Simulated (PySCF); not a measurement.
C₂H₆ClFSi₂, SMILES F[C@H]1C[SiH2][Si@H]1Cl.

Geometry optimised at B3LYP-D3(BJ)/def2-SVP. The structure was generated by enumeration; whether it is a known compound was not checked.

Two levels are set side by side: PBE/def2-TZVP (PySCF) and M06-2X/def2-TZVP (PySCF). Same geometry, gas phase. Differences are taken from unrounded values.

```json
[
 {"quantity": "orbital gap (eV)", "M06-2X": "8.69"},
 {"quantity": "highest occupied level (eV)", "M06-2X": "-8.65"},
 {"quantity": "lowest empty level (eV)", "M06-2X": "0.04"},
 {"quantity": "dipole moment (D)", "M06-2X": "2.75"},
 {"quantity": "mean polarisability (bohr³)", "M06-2X": "87.7"}
]
```

What does PBE give, and how far is it from M06-2X? (Estimate from the structure and the level; the computed values follow.)


```csv
quantity,PBE,PBE minus M06-2X
orbital gap (eV),4.71,-3.99
highest occupied level (eV),-6.41,2.25
lowest empty level (eV),-1.70,-1.74
dipole moment (D),2.27,-0.48
mean polarisability (bohr³),92.0,4.2
```

PBE's occupied levels lie high since its potential decays too fast outside the molecule; exact exchange lowers them and widens the gap. PBE's more diffuse valence density responds more strongly to a field. Differences between two approximate levels are no errors against the true value.

Rough cost on one machine, each run with all the roots and properties that it gave: M06-2X against PBE about 3 times.
